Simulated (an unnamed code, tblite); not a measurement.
Cost and result up the ladder for SiH2Me(nBu) (C₅H₁₄Si) (20 atoms). Charge 0, multiplicity 1. Geometry: PBE-D4/def2-SVP.

| atom | x (Å) | y (Å) | z (Å) |
| --- | --- | --- | --- |
| Si1 | 0.279 | -1.857 | -0.945 |
| H2 | 1.319 | -1.750 | -2.035 |
| H3 | 0.894 | -2.655 | 0.181 |
| C4 | -1.248 | -2.757 | -1.605 |
| H5 | -1.703 | -2.198 | -2.448 |
| H6 | -2.017 | -2.867 | -0.813 |
| H7 | -0.988 | -3.771 | -1.971 |
| C8 | -0.158 | -0.120 | -0.319 |
| C9 | 1.036 | 0.686 | 0.219 |
| C10 | 0.695 | 2.112 | 0.680 |
| C11 | -0.248 | 2.183 | 1.883 |
| H12 | -0.645 | 0.432 | -1.155 |
| H13 | -0.942 | -0.234 | 0.462 |
| H14 | 1.504 | 0.134 | 1.066 |
| H15 | 1.821 | 0.743 | -0.567 |
| H16 | 1.642 | 2.641 | 0.927 |
| H17 | 0.252 | 2.672 | -0.175 |
| H18 | -0.430 | 3.232 | 2.195 |
| H19 | -1.238 | 1.732 | 1.662 |
| H20 | 0.174 | 1.643 | 2.757 |

The unnamed code on 4 threads of Intel Xeon on a shared host; xTB runs through tblite. Times are rough, summed over both states, and most runs start from the orbitals of an earlier one. PBE0-D4/def2-TZVP serves as the yardstick here, not as an exact answer. Differences are given only for rows in sets of like size (and for xTB, whose basis is part of the method), since another set adds its own error. The other state is a doublet.

The xTB rows come from tblite. Correlated methods freeze 10 core orbitals. The rows differ in basis, and correlated rows in double-zeta sets carry the largest basis error. HOMO above LUMO, or a gap near zero within one spin, warns that the state may not be the lowest or that an electron is smeared out.

Correlated methods converge slowly with the basis, most of all in double-zeta sets.

Raw xTB energies of ions are shifted by several eV.

```csv
level,functions,vertical IE (eV),difference from PBE0-D4/def2-TZVP (eV),remarks
GFN2-xTB,43,13.24,3.30,–
GFN1-xTB,57,14.21,4.28,–
CCSD(T)/def2-SVP,158,10.19,–,–
PBE0-D4/def2-TZVP,276,9.93,0.00,–
PBE-D4/def2-TZVP,276,9.57,-0.37,–
LDA (SPW92)/def2-TZVP,276,9.65,-0.28,gap within one spin near zero (+1 doublet)
```

(1) Estimate how long each takes.

Results:

(1) LDA (SPW92)/def2-TZVP 18 s; PBE-D4/def2-TZVP 26 s; PBE0-D4/def2-TZVP 37 s; CCSD(T)/def2-SVP 5.5 min. On shared hardware such times vary by a factor of up to 3.
